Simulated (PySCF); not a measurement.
Match each property card to its molecule.

Structures:
1. `[H]/N=C/C=C\Cl`
2. `[AlH2][O][SiH2]Br`
3. `[GeH3][SiH3]`
4. `ClC1C=C1`
5. `N[C@@H]1[C@H]2CC[C@@H](N)[C@@H]12`

Card P (geometry PBE0-D3(BJ)/def2-SVP):
* Rotational constants A, B, C: 6.179, 1.073, 0.938 GHz
* Dipole moment (PBE0-D3(BJ)/def2-SVP): 1.63 D

Card Q (geometry PBE0-D3(BJ)/def2-SVP):
- Rotational constants A, B, C: 41.246, 3.590, 3.590 GHz
- Static isotropic polarisability (B3LYP/def2-SVPD): 66.3 au
- Lowest singlet excitation (TDDFT B3LYP/def2-SVPD): 7.11 eV (174 nm, f = 0.100)
- Isotropic shieldings of nuclei other than C and H, by class (GIAO PBE0/pcSseg-1): 454 (1 Si), 1678 (1 Ge) ppm
- Core binding energies (ΔSCF SCAN, pcX-2 on the ionised atom, pcseg-1 elsewhere, spin-free X2C, 2p3/2 from a spin–orbit splitting computed afterwards within the 2p shell): Si2p3/2 106.7, Si1s 1846.4 eV
- HOMO energy (B3LYP/def2-SVPD): -8.09 eV
- Point group: C3

Card R (geometry PBE0-D3(BJ)/def2-SVP):
* Rotational constants A, B, C: 3.045, 1.853, 1.338 GHz
* Static isotropic polarisability (CAM-B3LYP/def2-SVPD): 83.1 au
* Vertical ionisation energy (ΔSCF CAM-B3LYP/def2-SVPD): 8.48 eV
* Core binding energies (ΔSCF SCAN, pcX-2 on the ionised atom, pcseg-1 elsewhere, spin-free X2C): C1s 289.9, C1s 290.2, C1s 290.2, C1s 290.4, C1s 290.9, C1s 291.1, N1s 404.7, N1s 404.8 eV
* Lowest singlet excitation (TDDFT CAM-B3LYP/def2-SVPD): 6.10 eV (203 nm, f = 0.018)
* Dipole moment (CAM-B3LYP/def2-SVPD): 2.48 D
* Lowest triplet excitation (Tamm–Dancoff) (TDA CAM-B3LYP/def2-SVPD): 5.85 eV

Card S (geometry PBE0-D3(BJ)/def2-SVP):
- Rotational constants A, B, C: 21.379, 3.967, 3.758 GHz
- Static isotropic polarisability (B3LYP/def2-SVPD): 48.2 au
- Dipole moment (B3LYP/def2-SVPD): 2.75 D
- Isotropic shieldings of nuclei other than C and H, by class (GIAO PBE0/pcSseg-1): 725 (1 Cl) ppm
- Lowest singlet excitation (TDDFT B3LYP/def2-SVPD): 5.64 eV (220 nm, f = 0.005)
- Core binding energies (ΔSCF SCAN, pcX-2 on the ionised atom, pcseg-1 elsewhere, spin-free X2C, 2p3/2 from a spin–orbit splitting computed afterwards within the 2p shell): Cl2p3/2 205.4, C1s 291.6 (×2), C1s 292.8, Cl1s 2828.0 eV
- HOMO energy (B3LYP/def2-SVPD): -7.70 eV

Card T (geometry PBE0-D3(BJ)/def2-SVP):
* Rotational constants A, B, C: 13.038, 1.953, 1.699 GHz
* Dipole moment (PBE0-D3(BJ)/def2-SVP): 0.88 D
* Point group: Cs

Species are written as SMILES; each is one conformer at its optimised geometry, gas phase, non-relativistic unless stated; the electronic structure was computed with PySCF and density fitting. NMR classes are plain means over equivalent atoms (diastereotopic ones count apart unless rotation or inversion swaps them), as if these changed places fast.

Task: Which card belongs to which structure?

Result: P = 2, Q = 3, R = 5, S = 4, T = 1. What ties each card to its structure:
- 1 (card T), C3H4ClN, monoisotopic mass 89.0 u, 5 heavy atoms: an asymmetric top with C = 1.699 GHz; dipole 0.88 D.
- 2 (card P), AlBrH4OSi, monoisotopic mass 153.9 u, 4 heavy atoms: an asymmetric top with C = 0.938 GHz, the lowest such constant on the cards; dipole 1.63 D.
- 3 (card Q), GeH6Si, monoisotopic mass 107.9 u, 2 heavy atoms: core lines of Si; point group C3; a prolate symmetric top with C = 3.590 GHz; polarisability 66.3 au for 52 electrons.
- 4 (card S), C3H3Cl, monoisotopic mass 74.0 u, 4 heavy atoms: core lines of C and Cl; an asymmetric top with C = 3.758 GHz, the highest such constant on the cards; polarisability 48.2 au for 38 electrons; dipole 2.75 D.
- 5 (card R), C6H12N2, monoisotopic mass 112.1 u, 8 heavy atoms: core lines of C and N; an asymmetric top with C = 1.338 GHz; polarisability 83.1 au for 62 electrons; dipole 2.48 D.

Timing: 13 timed runs behind this (inputs of 7 to 20 atoms) took 4.4 s to 4 min of wall time each (median 15 s), on one thread (processor not recorded). For example: PBE0/pcSseg-1 NMR shielding (2 runs, 7 to 8 atoms), 4.4 to 11 s each; PBE0-D3(BJ)/def2-SVP geometry optimisation (5 runs, 7 to 20 atoms), 7.8 to 57 s each; TDDFT B3LYP/def2-SVPD (2 runs, 7 to 8 atoms), 34 to 59 s each; TDDFT CAM-B3LYP/def2-SVPD (20 atoms), 4 min. This isn't a like-for-like benchmark.
